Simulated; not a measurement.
BClH4O2Si (`OB(Cl)O[SiH3]`). Total charge 0; spin multiplicity 1.

Z-matrix (Å, degrees):
```
Si
O 1 1.659
H 1 1.483 2 110.0
H 1 1.483 2 110.0 3 -121.4
H 1 1.480 2 106.2 3 119.3
B 2 1.343 1 131.7 3 61.2
Cl 6 1.775 2 119.1 1 180.0
O 6 1.356 2 120.7 1 -0.0
H 8 0.960 6 113.7 2 180.0
```

Problem. What are the harmonic wavenumbers in cm⁻¹ at PBE0-D4/def2-TZVP (finite differences of forces, unscaled)? (Best estimate.)

Solution. Computed: 66, 88, 102, 284, 404, 545, 598, 632, 725, 747, 838, 951, 955, 969, 1037, 1257, 1475, 2242, 2247, 2261, 3901.

Problem. Is this a minimum?

Solution. Yes, all 21 modes are real.

Problem. Give the ideal-gas thermochemistry at 298.15 K and 1 bar (rigid rotor, harmonic oscillator; point group Cs, symmetry number 1).

Solution. Zero-point energy 133.5 kJ/mol; H(298) − E = 153.9 kJ/mol; entropy 351.1 J/(mol·K), of which translation 167.5, rotation 114.9, vibration 68.7; G(298) − E = 49.2 kJ/mol. Modes under 100 cm⁻¹ are hindered rotations or soft bends, so the harmonic entropy is rough.

Wall-clock times of runs on this molecule (9 atoms): PBE0-D4/def2-TZVP relaxation, 22 s; PBE0-D4/def2-TZVP vibrational analysis, 87 s. They ran on 4 threads of Intel Xeon Platinum 8375C. The hosts were shared, and the program was a development build.
